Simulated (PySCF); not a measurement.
Compound: C4H8FNSi2.
SMILES with atom numbers: `[N:1]#[C:2][C@@H:3]1[CH2:4][SiH2:5][SiH2:6][C@@H:7]1[F:8]` (hydrogens: H9 on C3; H10, H11 on C4; H12, H13 on Si5; H14, H15 on Si6; H16 on C7)

Geometry (PBE0-D3(BJ)/def2-SVP, Å), atoms numbered from 1 in this order:
```
atom  x, y, z in Å
N1     2.5039   -2.5878    0.2137
C2     1.6949   -1.7653    0.3049
C3     0.6675   -0.7296    0.4191
C4    -0.6403   -1.1433   -0.2865
Si5   -1.9038    0.2831   -0.1445
Si6   -0.2452    1.9161    0.1225
C7     1.1725    0.6211   -0.1118
F8     1.4071    0.4905   -1.4702
H9     0.4780   -0.5961    1.5015
H10   -0.4225   -1.3075   -1.3536
H11   -1.0244   -2.0904    0.1200
H12   -2.7699    0.1276    1.0638
H13   -2.7607    0.3960   -1.3602
H14   -0.1242    3.0016   -0.8900
H15   -0.1754    2.4844    1.5043
H16    2.1223    0.8963    0.3764
```

Level: wB97X-D/def2-SVPD in PySCF, non-relativistic, on one gas-phase PBE0-D3(BJ)/def2-SVP geometry that isn't relaxed in the solvent. The solvent is an IEF-PCM continuum (Bondi radii, 1.10 Å for H, scaled by 1.2). The model holds no explicit solvent molecules, cavitation or dispersion.

Gas phase at wB97X-D/def2-SVPD: HOMO -10.06 eV, LUMO 1.11 eV, dipole 4.57 D.

What does the continuum do to the energy, the frontier levels and the dipole at wB97X-D/def2-SVPD in chloroform and dimethylsulfoxide?

```tsv
solvent	ε	E(solvent) − E(gas) (kcal/mol)	polarisation term (kcal/mol)	distortion of the solute (kcal/mol)	HOMO (eV)	LUMO (eV)	dipole (D)
chloroform	4.711	-5.76	-6.71	0.95	-9.75	1.44	5.52
dimethylsulfoxide	46.83	-8.10	-10.04	1.94	-9.65	1.54	5.90
```

Polarisation term: ½ Σ q·V over the induced surface charges. Distortion: the rise of the solute's own energy as its density leaves the gas-phase optimum. From chloroform to dimethylsulfoxide the lowering changes by a factor 1.41, Onsager's factor (ε − 1)/(2ε + 1) by 1.36 and ε itself by 9.9.

Which radius a makes the point-dipole formula ΔE = −[(ε − 1)/(2ε + 1)]·μ²/a³ give the value in dimethylsulfoxide, with the gas-phase dipole?

μ = 1.799 au and |ΔE| = 0.01291 Eh give a = 2.62 Å; the farthest nucleus lies 3.61 Å from the centroid of the nuclei, so such a sphere wouldn't even hold the nuclei. The formula assumes a rigid point dipole at the centre of a sphere.

Give the dipole vector in the frame of the coordinates (D, pointing from negative to positive charge), gas and dimethylsulfoxide.

Gas (-3.33, 2.77, 1.46), solvent (-4.20, 3.51, 2.19). Its length changes by +29 % and its direction by 3°.

How does the static polarisability (wB97X-D/def2-SVPD, frozen core, with the continuum's full static response) change?

| medium | isotropic (au) | principal values (au) | ⟨r²⟩ of the electrons (bohr²) |
| --- | --- | --- | --- |
| gas | 104.5 | 85.1, 104.0, 124.5 | 1405.2 |
| chloroform | 130.8 | 108.4, 131.0, 153.1 | 1407.2 |
| dimethylsulfoxide | 144.1 | 122.5, 144.3, 165.5 | 1408.1 |

The isotropic value in dimethylsulfoxide is 1.38 times the gas-phase one; no cavity-field correction is applied. ⟨r²⟩ is taken about the centre of nuclear charge.

Time: 47 s; peak memory 1.2 GiB. Hardware: one thread of an Intel Xeon Platinum 8488C, shared host with 192 logical CPUs at a one-minute load of 33. This is the whole response run at wB97X-D/def2-SVPD in dimethylsulfoxide, SCF included.

Note: wB97X-D ran without an empirical dispersion term, which enters the total energy and its gradient alone.
